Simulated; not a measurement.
The numbers below are computed, except where a source is named.
Problem. Coulomb parameter of the 4d shell of the niobium ion Nb+ in the model configuration [Kr] 4d3 5s1, as a second difference U = [E(n + 0.5) + E(n - 0.5) - 2 E(n)] / (0.5)^2 with all orbitals relaxed. "Bare": the charge of the atom changes with n. "Screened": the 5s shell takes up the change at fixed total charge, which measures U(4d,4d) + U(5s,5s) - 2 U(4d,5s). Code: a radial shooting solver on a logarithmic mesh with Libxc functionals. Model: scalar-relativistic Kohn-Sham, r2SCAN, spin-unpolarised, spherical densities, finite nucleus; meta-GGA in the generalised Kohn-Sham scheme; Fermi nuclear charge, rms radius 4.324 fm. Estimate both.

Solution. U(bare) = 9.453 eV, U(screened by 5s) = 0.783 eV, against the Slater integral F0(4d,4d) = 12.787 eV with frozen orbitals.

Timing: 5 timed runs behind this took 0.13 to 0.14 s of wall time each (median 0.14 s), on one thread (processor not recorded).
